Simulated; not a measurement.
A set of 12 reactions (substitution), with CCSD(T)/CBS values in kJ/mol:

```tsv
reaction	ΔE
`C[CH2][AlH][SiH3]` + `[OH][GeH3]` → `CC[O][GeH3]` + `[AlH2][SiH3]`	68.8
`O[SiH2]C(O)(F)F` + NH₃ → `NC(O)(F)[SiH2]O` + H–F	0.6
`C/C(S)=C/N` + `C[SiH](N)O` → `CN[SiH](C)O` + `N/C=C\S`	47.9
`C#CCOC(=O)C=C` + CH₃OH → `C=CC(=O)OC` + `C#CCO`	-9.3
`[SiH3]CCSS` + H₂Se → `[SiH3]CC[SeH]` + `SS`	12.0
`C[CH2][AlH][SiH3]` + CH₃OH → `CO[CH2][AlH][SiH3]` + CH₄	39.2
`CN[SiH](N)O` + `N=C=S` → `CN=C=S` + `N[SiH](N)O`	-25.3
`CBC(C)N` + HCl → `CBC(C)Cl` + NH₃	-30.6
`N=C=C(F)[SiH3]` + H₂Se → `N=C=C([SiH3])[SeH]` + H–F	-102.2
`BC[SiH2]F` + CH₃OH → `COC[SiH2]F` + BH₃	131.7
`C[N](C)[InH2]` + `[OH][Sn][Cl]` → `C[O][Sn][Cl]` + `C[NH][InH2]`	20.5
`C#[C][SnH]([CH3])[F]` + `[F][Ge][SH]` → `C[S][Ge][F]` + `C#[C][SnH2][F]`	54.8
```

Computed with an electronic-structure code on PBE0-D4/def2-TZVP structures; ΔE is electronic, products minus reactants. CBS: MP2 limit from def2 TZ/QZ plus the TZ coupled-cluster correction, frozen cores. This one scheme is used for every species. Double bonds are as drawn, so ΔE can hold a change between cis and trans. DFT in def2-TZVPP. B3LYP here is the variant with VWN-RPA as its local correlation; programs differ in this. Elements past krypton have def2 core potentials. For Ge, In, Se, Sn outer-core shells are correlated without core-valence functions, which leaves a few kJ/mol of doubt a bond. Scalar relativity is left out up to krypton. One conformer a species, not always the lowest. Close contacts that the SMILES don't draw, and that count in the energies: Cl···B 2.30 Å in `CBC(C)Cl`.

Problem. Give the mean, mean absolute and largest difference (level minus CCSD(T)/CBS, kJ/mol) for: r2SCAN-D4, PBE0-D4, B3LYP-D4, ωB97X-V, ωB97M-V, r2SCAN, PBE0, HF/def2-TZVPP, MP2/def2-TZVPP, SCS-MP2/def2-TZVPP, HF/def2-QZVPP, MP2/def2-QZVPP, SCS-MP2/def2-QZVPP, MP2/CBS(def2). (Best estimate.)

Solution. The program gave:
| level | mean | mean absolute | largest |
| --- | --- | --- | --- |
| r2SCAN-D4 | 0.4 | 5.2 | 14.9 |
| PBE0-D4 | -0.4 | 3.4 | -9.6 |
| B3LYP-D4 | -1.9 | 6.3 | 14.2 |
| ωB97X-V | -0.5 | 6.6 | 18.5 |
| ωB97M-V | 0.5 | 4.5 | 14.9 |
| r2SCAN | 0.4 | 5.4 | 16.7 |
| PBE0 | 0.1 | 4.6 | 14.7 |
| HF/def2-TZVPP | -2.0 | 12.6 | 23.8 |
| MP2/def2-TZVPP | -1.2 | 3.7 | -20.4 |
| SCS-MP2/def2-TZVPP | -1.8 | 2.6 | -6.2 |
| HF/def2-QZVPP | -1.8 | 12.6 | 24.2 |
| MP2/def2-QZVPP | -0.8 | 5.0 | -22.2 |
| SCS-MP2/def2-QZVPP | -1.4 | 2.0 | -8.1 |
| MP2/CBS(def2) | -0.6 | 5.9 | -23.5 |

The largest T1 diagnostic in the set is 0.019, for `N=C=S` (customary mark 0.02).

CCSD(T)/CBS is a level of theory with its own doubt, and the functionals carry their triple-zeta basis error, so these figures describe this set and don't rank the functionals.

Wall times of runs on species here (2 to 15 atoms): PBE0-D4/def2-TZVPP single point (42 runs), 0.15 to 8 s each on 2 to 4 threads, plus one NVIDIA H100 GPU for one of the runs; B97M-V/def2-TZVPP single point (31 runs), 0.45 to 17 s each on 2 to 4 threads; PBE0-D4/def2-TZVP relaxation (42 runs), 0.65 s to 2.7 min each on 2 to 4 threads, plus one NVIDIA H100 GPU for one of the runs; CCSD(T)/def2-TZVPP single point (42 runs), 0.25 s to 18 min each on 2 to 4 threads, plus one NVIDIA H100 GPU for 2 of the runs. They ran on various AMD EPYC, Arm Neoverse and Intel Xeon processors (where recorded). Some hosts and some GPUs were shared, and the program was a development build.
